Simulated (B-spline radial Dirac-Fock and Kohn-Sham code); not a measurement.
**Auger decay of the 2s hole in Rn³⁺**

System: radon as Rn³⁺, [Xe] 4f14 5d10 6s2 6p3.

Method: one-electron (LDA, Dirac) transition rates at Dirac-Fock energies. Computed with a radial atomic solver. Kinetic energies are configuration averages from the vacuum level; the two-hole energies are estimated from single-hole states.

| transition | kinetic energy (eV) | width (meV) | share (%) |
| --- | --- | --- | --- |
| L1-L2N4 | 72.98 | 77.4 | 0.6 |
| L1-L2N5 | 102.6 | 95.0 | 0.7 |
| L1-L3M4 | 262.9 | 3440 | 25.8 |
| L1-L3M5 | 400.4 | 4340 | 32.5 |
| L1-L2N6 | 415.2 | 203 | 1.5 |
| L1-L2N7 | 422.5 | 270 | 2.0 |
| L1-L2O1 | 442.8 | 69.7 | 0.5 |
| L1-L3N1 | 2254.7 | 252 | 1.9 |
| L1-L3N2 | 2396.8 | 103 | 0.8 |
| L1-L3N3 | 2559.6 | 133 | 1.0 |
| L1-L3N4 | 2790.9 | 466 | 3.5 |
| L1-L3N5 | 2822.5 | 562 | 4.2 |
| L1-L3N6 | 3133.6 | 349 | 2.6 |
| L1-L3N7 | 3141.0 | 427 | 3.2 |
| L1-L3O4 | 3334.2 | 72.3 | 0.5 |
| L1-L3O5 | 3339.3 | 85.2 | 0.6 |
| L1-M1M1 | 8962.3 | 72.2 | 0.5 |
| L1-M1M2 | 9300.8 | 150 | 1.1 |
| L1-M1M3 | 9926.7 | 232 | 1.7 |
| L1-M1M4 | 10433.0 | 176 | 1.3 |
| L1-M1M5 | 10562.5 | 219 | 1.6 |
| L1-M2M5 | 10882.0 | 82.8 | 0.6 |
| L1-M4M5 | 12020.4 | 306 | 2.3 |
| L1-M5M5 | 12151.7 | 80.5 | 0.6 |

Coster-Kronig rates are the weakest part of this model and often come out 1.5 to 2.5 times too large. The listed channels hold 92 % of the non-radiative rate. Summed by principal shells, of 13.3 eV in all: LLM 58.3 %, LLN 22.0 %, LMM 10.3 %, LMN 4.3 %, LLO 3.4 %, LMO 0.7 %.
